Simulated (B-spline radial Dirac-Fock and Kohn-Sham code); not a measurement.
# Am: input and output of one calculation

ΔSCF core binding energies without Breit or QED terms, calculated with a B-spline atomic structure program. Keys: rel is the Hamiltonian (dirac, or spin-free x2c and nr, where L3 and M5 stand for the whole 2p and 3d shells), method is hf or an exchange,correlation pair (spin-unpolarised, also for the hole states), nuc the nuclear model, radius_factor scales its radius, rmax is the box in bohr, h the logarithmic mesh step, order the B-spline order, points the quadrature points per cell, c_factor scales the speed of light, and damp, ndamp, maxit and tol steer the iteration. The run stops when the commutator error falls below 10·tol·max(1, Z/10), or the numerical noise floor, and the energy has settled to about 1e-8 Ha; the virial ratio is −V/T.

Input (task.json):

```json
{"items": [{"Z": 95, "q": 0, "cfg": [[1, 0, 2], [2, 0, 2], [2, 1, 6], [3, 0, 2], [3, 1, 6], [3, 2, 10], [4, 0, 2], [4, 1, 6], [4, 2, 10], [4, 3, 14], [5, 0, 2], [5, 1, 6], [5, 2, 10], [5, 3, 7], [6, 0, 2], [6, 1, 6], [7, 0, 2]], "A": 243, "rrms": 5.9048, "do": "settings", "holes": ["K", "L3", "M5"],
  "settings": [{"rel": "dirac", "method": "hf", "nuc": "fermi", "radius_factor": 1.0, "rmax": 45.0, "h": 0.3, "order": 8, "points": 10, "c_factor": 1.0, "maxit": 60, "damp": 0.5, "ndamp": 3, "tol": 1e-08}]}]}
```

Command: `python xray2_run.py task.json out`

Ground-state iterations:

```
iter   energy (Ha)        error
   1   -30464.49956000  4.17e+00
   2   -30474.15825493  6.05e-01
   3   -30480.89893243  1.83e-01
   4   -30481.54905089  7.68e-02
   5   -30481.66859327  2.72e-02
   6   -30481.68191198  9.21e-03
   7   -30481.68359303  4.02e-03
   8   -30481.68435064  2.29e-03
   9   -30481.68451022  1.94e-04
  10   -30481.68451392  4.93e-05
  11   -30481.68451412  1.27e-05
  12   -30481.68451412  8.79e-07
```

The ground state converged in 12 iterations, with total energy -30481.68451 Ha, virial ratio 1.80389 and highest orbital energy -5.20 eV. ΔSCF binding energies: K (1s) 125797.4 eV, L3 (2p3/2) 18577.8 eV, M5 (3d5/2) 3903.9 eV.
